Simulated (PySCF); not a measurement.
Compound: Mo(CO)6, C₆MoO₆ (singlet state).
Geometry (PBE0-D3(BJ)/def2-SVP, Å), atoms numbered from 1 in this order:
```
atom  x, y, z in Å
Mo1    0.0035   -0.0040    0.0018
C2    -0.0179   -0.0152    2.0545
O3    -0.0327   -0.0209    3.1956
C4     0.0210    0.0091   -2.0508
O5     0.0292    0.0176   -3.1920
C6     2.0564   -0.0008    0.0206
O7     3.1977    0.0005    0.0309
C8    -2.0489   -0.0088   -0.0194
O9    -3.1901   -0.0126   -0.0330
C10    0.0004    2.0486    0.0135
O11   -0.0026    3.1898    0.0205
C12    0.0065   -2.0571   -0.0079
O13    0.0080   -3.1982   -0.0122
```

Level of theory: PySCF 2.14.0, PBE0-D3(BJ)/def2-SVP geometry optimisation, gas phase, def2 core potentials past Kr.

**Question.** Which atoms are bound to Mo1, and at what distances?

**Answer.** 6 atoms: C8 2.053 Å, C10 2.053 Å, C4 2.053 Å, C2 2.053 Å, C6 2.053 Å, C12 2.053 Å. The nearest atom not counted as bound is O9, at 3.19 Å (others tie with it).

**Question.** List the angles at Mo1.

**Answer.** 
```csv
angle,degrees,distance of the outer atoms (Å)
C10–Mo1–C12,179.9,4.11
C6–Mo1–C8,179.9,4.11
C2–Mo1–C4,179.9,4.11
C4–Mo1–C12,90.1,2.91
C2–Mo1–C6,90.1,2.91
C8–Mo1–C10,90.0,2.90
C4–Mo1–C6,90.0,2.90
C6–Mo1–C12,90.0,2.90
C6–Mo1–C10,90.0,2.90
C2–Mo1–C8,90.0,2.90
C2–Mo1–C10,90.0,2.90
C2–Mo1–C12,90.0,2.90
C4–Mo1–C10,90.0,2.90
C8–Mo1–C12,89.9,2.90
C4–Mo1–C8,89.9,2.90
```

**Question.** What is the shape at Mo1?

**Answer.** Octahedral: the three widest angles are 179.9°, 179.9° and 179.9°, the others run from 89.9° to 90.1°.

**Question.** What are the other bond lengths?

**Answer.** C2–O3 and 5 like bonds 1.141 Å.

**Question.** Give some angles away from the centre.

**Answer.** Mo1–C2–O3 179.9°.

**Question.** What are the rotational constants (commonest isotopes, rigid rotor)?

**Answer.** A = 591.4, B = 591.2, C = 590.8 MHz: a spherical top.

Point group: Oh (tolerance 0.08 Å). Charge 0, singlet. Whether it is a minimum is left open (no frequencies).

Run time: the PBE0-D3(BJ)/def2-SVP geometry optimisation behind this (13 atoms in its input) took 3.3 min of wall time on 2 threads of Arm Neoverse V1, with a peak memory of 0.99 GiB. The host was shared with other jobs.
